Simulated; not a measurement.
Consider the ligand exchange at a B–C bond: `CB(Cl)Br` + HBr → `ClB(Br)Br` + CH₄.

Computed with an electronic-structure code on PBE0-D4/def2-TZVP structures; ΔE is electronic, products minus reactants. CCSD(T)/CBS is the MP2 limit (def2-TZVPP, def2-QZVPP) plus CCSD(T) − MP2 in def2-TZVPP, frozen cores. This one scheme is used for every species. DFT in def2-TZVPP. For Br outer-core shells are correlated without core-valence functions, which leaves a few kJ/mol of doubt a bond. Scalar relativity is left out up to krypton.

| level | ΔE (eV) |
| --- | --- |
| LDA (SPW92) | -0.57 |
| r2SCAN-D4 | -0.62 |
| r2SCANh-D4 | -0.61 |
| B2PLYP | -0.61 |
| PBE0 | -0.59 |
| LC-ωPBE | -0.54 |
| RPA@PBE/def2-TZVPP | -0.60 |
| MP2/def2-QZVPP | -0.68 |

(1) What does CCSD(T)/CBS give? (Estimate.)

Largest T1 diagnostic among the species: 0.010.

## Answers

(1) The program gave: -0.61 eV. The listed levels differ from it by 0.04, -0.01, 0.00, 0.00, 0.02, 0.07, 0.01, -0.07 eV.

From PBE to PBE0 (25 % exact exchange), in def2-TZVPP and without D4, ΔE moves by +0.03 eV. Leaving LDA and LC-ωPBE aside and taking each functional with its dispersion term where it has one, the values, not all of them listed here, spread over 0.09 eV, from revPBE-D4 to CAM-B3LYP-D4. LDA lies +0.05 eV from PBE without D4. In def2-TZVPP, CCSD(T) changes the Hartree–Fock value by −0.09 eV (the triples alone add −0.03 eV) and MP2 changes it by −0.17 eV.

CCSD(T)/CBS has its own doubt, a few kJ/mol and more with outer-core shells, so smaller differences from it don't rank the levels.

Wall times of runs on species here (2 to 7 atoms): revPBE-D4/def2-TZVPP single point (4 runs), 0.25 to 3.1 s each on 2 to 4 threads; MP2/def2-QZVPP single point, 9.5 s on 4 threads. They ran on AMD EPYC 7R13 or Arm Neoverse V2 (where recorded). Some hosts were shared, and the program was a development build.
